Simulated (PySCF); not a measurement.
SeFBr, SMILES Br[Se]F. Heavy atoms are numbered as in [Se:1]([F:2])[Br:3].

Coordinates come from a ωB97X-D3(BJ)/def2-TZVP optimisation.

Calculation: PySCF with M06-2X/def2-TZVPD.

ESP charges are fitted to the potential on shells at 1.4 to 2.0 van der Waals radii. Atomic charges (e), one atom of each kind:

```tsv
atom	IAO	meta-Löwdin	ESP fit
Se1	0.59	0.58	?
F2	-0.49	-0.46	?
Br3	-0.11	-0.12	?
```

**Question.** Complete the blanks. (An estimate is asked for; the answer gives what the named calculation found.)

**Answer.** 
- Se1, ESP fit: 0.21
- F2, ESP fit: -0.17
- Br3, ESP fit: -0.04
